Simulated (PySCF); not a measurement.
A series of related molecules.

All values: PBE0/pcSseg-1 (PySCF) at GFN2-xTB geometries, gas phase, one conformer each.

Question: Rank by HOMO–LUMO gap, highest first.
A. `[H]/N=C\[SiH2]N([SiH3])[SiH3]`
B. `[SiH3]N([SiH2]C(Cl)Cl)[SiH3]`
C. `C(=O)(N)[SiH2]N([SiH3])[SiH3]`
D. `O=CN[SiH2]N([SiH3])[SiH3]`

Answer: D (7.41 eV), B (7.26 eV), C (6.98 eV), A (6.22 eV).

Question: Rank by the highest IAO charge on any atom, lowest value first.
A. `O=CN[SiH2]N([SiH3])[SiH3]`
B. `[SiH3]N([SiH3])[SiH2]C(Cl)Cl`
C. `NC(=O)[SiH2]N([SiH3])[SiH3]`
D. `C(C)O[SiH2]N([SiH3])[SiH3]`

Answer: C (+0.831 e), B (+0.890 e), A (+1.004 e), D (+1.121 e).

All values together:

```tsv
SMILES	formula	μ (D)	HOMO (eV)	LUMO (eV)	lowest IAO charge (e)	highest IAO charge (e)	lowest Hirshfeld charge (e)	highest Hirshfeld charge (e)
O=CN[SiH2]N([SiH3])[SiH3]	CH10N2OSi3	3.46	-7.57	-0.16	-1.046 (N)	+1.004 (Si)	-0.351 (N)	+0.397 (Si)
NC(=O)[SiH2]N([SiH3])[SiH3]	CH10N2OSi3	4.29	-7.36	-0.38	-1.029 (N)	+0.831 (Si)	-0.345 (N)	+0.352 (Si)
[SiH3]N([SiH3])[SiH2]C(Cl)(Cl)Cl	CH8Cl3NSi3	2.17	-7.78	-0.69	-1.028 (N)	+0.890 (Si)	-0.345 (N)	+0.350 (Si)
CCO[SiH2]N([SiH3])[SiH3]	C2H13NOSi3	1.56	-7.37	0.08	-1.049 (N)	+1.121 (Si)	-0.348 (N)	+0.414 (Si)
[H]/N=C\[SiH2]N([SiH3])[SiH3]	CH10N2Si3	1.99	-7.00	-0.78	-1.034 (N)	+0.833 (Si)	-0.344 (N)	+0.366 (Si)
[SiH3]N([SiH3])[SiH2]C(Cl)Cl	CH9Cl2NSi3	1.58	-7.66	-0.40	-1.017 (N)	+0.890 (Si)	-0.342 (N)	+0.350 (Si)
```

Conformers: `[O:1]=[CH:2][NH:3][SiH2:4][N:5]([SiH3:6])[SiH3:7]` with O1–C2–N3–Si4 0°, C2–N3–Si4–N5 -178°, N3–Si4–N5–Si6 -143°; `[NH2:1][C:2](=[O:3])[SiH2:4][N:5]([SiH3:6])[SiH3:7]` with H–N1–C2–O3 180° and 0°, N1–C2–Si4–N5 178°, C2–Si4–N5–Si6 6°; `[SiH3:1][N:2]([SiH3:3])[SiH2:4][C:5]([Cl:6])([Cl:7])[Cl:8]` with Si1–N2–Si4–C5 -76°; `[CH3:1][CH2:2][O:3][SiH2:4][N:5]([SiH3:6])[SiH3:7]` with C1–C2–O3–Si4 -135°, C2–O3–Si4–N5 176°, O3–Si4–N5–Si6 -4°; `[H]/[N:1]=[CH:2]\[SiH2:3][N:4]([SiH3:5])[SiH3:6]` with N1–C2–Si3–N4 -3°, C2–Si3–N4–Si5 -66°; `[SiH3:1][N:2]([SiH3:3])[SiH2:4][CH:5]([Cl:6])[Cl:7]` with Si1–N2–Si4–C5 75°, N2–Si4–C5–Cl6 -62°.

Run times: 6 timed runs behind this (PBE0/pcSseg-1 NMR shielding; inputs of 16 to 20 atoms) took 46 to 88 s of wall time each (median 69 s), on one thread of Arm Neoverse N1. The hosts were shared, so the times are rough.
